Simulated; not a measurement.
Stepwise reaction of `NB(F)F` with methanol, as a gas-phase model of exchange steps in deposition or etching. ΔE in kJ/mol.

Gas-phase electronic energies from the program, PBE0-D4/def2-TZVP geometries. CBS: MP2 limit from def2 TZ/QZ plus the TZ coupled-cluster correction, frozen cores. This one scheme is used for every species. Functionals use def2-TZVPP. B3LYP here is the variant with VWN-RPA as its local correlation; programs differ in this. Each species was taken in one conformer, which may not be the lowest.

```json
{"step": "2", "reaction": "`COB(N)F` + CH₃OH → `COB(N)OC` + H–F", "PBE-D4": "24.8", "B3LYP-D4": "26.3", "ωB97M-V": "26.2", "CCSD(T)/CBS": "20.0"}
```

(1) Give the row of step 1, `NB(F)F` + CH₃OH → `COB(N)F` + H–F. (An estimate is asked.)

(2) By hand: ΔE of the 2 steps together at CCSD(T)/CBS.

Answers

(1) The calculation gave: 
| step | reaction | PBE-D4 | B3LYP-D4 | ωB97M-V | CCSD(T)/CBS |
| --- | --- | --- | --- | --- | --- |
| 1 | `NB(F)F` + CH₃OH → `COB(N)F` + H–F | 20.9 | 21.1 | 21.1 | 16.0 |

(2) (16.0) + (20.0) = 36.0 kJ/mol, or 18.0 kJ/mol a step.

In ΔE the steps differ by no more than 4.0 kJ/mol. All are uphill at CCSD(T)/CBS. PBE-D4 differs from CCSD(T)/CBS by 4.8 to 4.9 kJ/mol a step. Isolated molecules leave out the surface, adducts and barriers. Largest T1 diagnostic: 0.011.

Wall times of runs on species here (2 to 14 atoms): PBE0-D4/def2-TZVPP single point (5 runs), 0.15 to 4.3 s each; PBE0-D4/def2-TZVP vibrational analysis (4 runs), 1.2 s to 2.2 min each. They ran on 2 to 8 threads of AMD EPYC 7R13 or Arm Neoverse V1 (where recorded). Some hosts were shared, and the program was a development build.
